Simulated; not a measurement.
System: trans-1,3,3,3-tetrafluoropropene, C$_{3}$H$_{2}$F$_{4}$ (charge 0, singlet). 
Coordinates optimised at B3LYP-D3(BJ)/def2-TZVP:
```xyz
9

F      2.8496    -0.0447     0.0189
C      1.5647    -0.4097    -0.0039
C      0.5962     0.4864     0.0224
C     -0.8388     0.0938    -0.0026
F     -1.4739     0.6229    -1.0706
F     -1.4896     0.5425     1.0925
F     -1.0159    -1.2415    -0.0535
H      1.4325    -1.4819    -0.0448
H      0.8035     1.5466     0.0633
```

Dipole moments at this geometry, in debye (magnitudes).

```json
[
 {"level": "SVWN5/def2-TZVPD", "program": "unnamed code", "dipole (D)": "1.20"},
 {"level": "PBE/def2-TZVPD", "program": "unnamed code", "dipole (D)": "1.18"},
 {"level": "BLYP/def2-TZVPD", "program": "unnamed code", "dipole (D)": "1.18"},
 {"level": "revPBE/def2-TZVPD", "program": "unnamed code", "dipole (D)": "1.18"},
 {"level": "B97M-V/def2-TZVPD", "program": "unnamed code", "dipole (D)": "1.20"},
 {"level": "B3LYP/def2-TZVPD", "program": "unnamed code", "dipole (D)": "1.20"},
 {"level": "BHLYP/def2-TZVPD", "program": "unnamed code", "dipole (D)": "1.23"},
 {"level": "r2SCANh/def2-TZVPD", "program": "unnamed code", "dipole (D)": "1.22"},
 {"level": "r2SCAN0/def2-TZVPD", "program": "unnamed code", "dipole (D)": "1.23"},
 {"level": "HSE06/def2-TZVPD", "program": "unnamed code", "dipole (D)": "1.20"},
 {"level": "LC-wPBE/def2-TZVPD", "program": "unnamed code", "dipole (D)": "1.19"},
 {"level": "wB97M-V/def2-TZVPD", "program": "unnamed code", "dipole (D)": "(withheld)"},
 {"level": "wB97X-V/def2-TZVPD", "program": "unnamed code", "dipole (D)": "1.20"},
 {"level": "CCSD(T)/aug-cc-pVDZ", "program": "unnamed code", "dipole (D)": "(withheld)"}
]
```

Task: Complete the blanks.

Result: 
- wB97M-V/def2-TZVPD, dipole (D): 1.21
- CCSD(T)/aug-cc-pVDZ, dipole (D): 1.11
